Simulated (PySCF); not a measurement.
**Structure from NMR data**

An unknown has the formula C₆H₁₆O₃Si. Its calculated NMR data are:

¹H NMR (400 MHz, computed): δ 4.29 (s, 1H), 3.78 (q, 6H), 1.28 (t, 9H).

¹³C{¹H} NMR (computed): δ 60.3 (CH2, 3C), 20.2 (CH3, 3C).

[PySCF: PBE0/pcSseg-1 with gauge-including orbitals; structure optimised with PBE0-D3(BJ)/def2-SVP; non-relativistic Hamiltonian; no solvent model; one averaged value for each set of equivalent atoms; one computed conformer]

Chemical shifts δ = σref − σ; ¹H (σ = 31.27 ppm) and ¹³C (σ = 184.41 ppm) vs TMS, all at this level.

Q: Propose a structure and justify it.

A: 
The formula gives 0 degrees of unsaturation. 2 carbon signals for 6 carbons: some carbons are equivalent by symmetry or fast rotation. Carbon types of the structure: 3 × CH2, 3 × CH3, leaving 1 H on heteroatoms. δC 60.3: sp3 CH2 bonded to O; deshielded by the electronegative neighbour. δC 20.2: methyl carbon; saturated and bonded to C and H only. δH 4.29: hydrogen on a silicon bonded to 3 O. δH 3.78: hydrogen on an sp3 CH2 bonded to O; its carbon carries O, an electronegative neighbour. δH 1.28: hydrogen on a methyl carbon.

Structure: `CCO[SiH](OCC)OCC`.

This is the structure that produced the data.

Shifts are as computed. Against solution values, carbons near 30 ppm lie about +2 ppm off and those near 130 ppm about +5 ppm. Of 1211 compounds with measured shifts, 218 miss one by over three times the rms of a fit or turn the order of signals round; such compounds aren't used in these exercises. Multiplicities follow the n + 1 count of equivalent neighbours, as no J values were calculated; m marks all less simple cases, F and P coupling included.

Cost: the PBE0/pcSseg-1 NMR shielding run behind this (26 atoms in its input) took 64 s on one thread (processor not recorded).
